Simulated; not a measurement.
Reactions of BClH2Te, SMILES `ClB[TeH]`.

Computed with an electronic-structure code on PBE0-D4/def2-TZVP structures; ΔE is electronic, products minus reactants. CCSD(T)/CBS adds triple-zeta CCSD(T) − MP2 to the extrapolated MP2 energy (def2 sets, frozen cores). This one scheme is used for every species, atoms too. No spin–orbit coupling; open shells (•) take unrestricted orbitals. Spin–orbit coupling would lower the free atoms: a little for B, Cl; strongly for Te. def2 core potentials past Kr. Bonds to Ga, Te are less sure, by a few kJ/mol each and by 10 to 20 or more in all where they break to atoms, as the def2 sets lack core-valence functions. Scalar relativity is left out up to krypton. Each species was taken in one conformer, which may not be the lowest.

| reaction | CCSD(T)/CBS(def2) (eV) |
| --- | --- |
| `ClB[TeH]` + CH₃OH → `OCBCl` + H₂Te | 0.59 |
| `ClB[TeH]` + disilane → `[SiH3][SiH2][TeH]` + `BCl` | 0.01 |
| `ClB[TeH]` + `CSB[SiH3]` → `CSB[TeH]` + `[SiH3]BCl` | 0.16 |
| `ClB[TeH]` + `CCO[SiH3]` → `CCOBCl` + `[SiH3][TeH]` | ? |
| `ClB[TeH]` + CH₃SH → `CSB[TeH]` + HCl | -0.08 |
| `ClB[TeH]` + `O=CB(F)F` → `O=CB[TeH]` + `FB(F)Cl` | -0.08 |
| `ClB[TeH]` + `[AlH2][CH2]Cl` → `ClC[TeH]` + `[AlH2][BH]Cl` | ? |
| `ClB[TeH]` + `BC=O` → `O=CB[TeH]` + `BCl` | -0.21 |
| `ClB[TeH]` → B• + Cl• + 2 H• + Te• | 15.00 |
| `ClB[TeH]` + `[CH3][GaH][CH3]` → `[CH3][Ga]([CH3])[TeH]` + `BCl` | ? |

Task: Fill in the missing values. (Estimate.)

Result: The calculation gave: `ClB[TeH]` + `CCO[SiH3]` → `CCOBCl` + `[SiH3][TeH]`: -0.57 eV; `ClB[TeH]` + `[AlH2][CH2]Cl` → `ClC[TeH]` + `[AlH2][BH]Cl`: +1.35 eV; `ClB[TeH]` + `[CH3][GaH][CH3]` → `[CH3][Ga]([CH3])[TeH]` + `BCl`: -0.72 eV.

Largest T1 diagnostic: 0.021, for `BC=O`.

Wall times of runs on species here (2 to 12 atoms): PBE0-D4/def2-TZVP relaxation (24 runs), 0.65 s to 5.3 min each; PBE0-D4/def2-TZVP vibrational analysis (24 runs), 1.5 s to 3.2 min each. They ran on 2 to 4 threads of various AMD EPYC, Arm Neoverse and Intel Xeon processors (where recorded). Some hosts were shared with other jobs. The program was a development build.
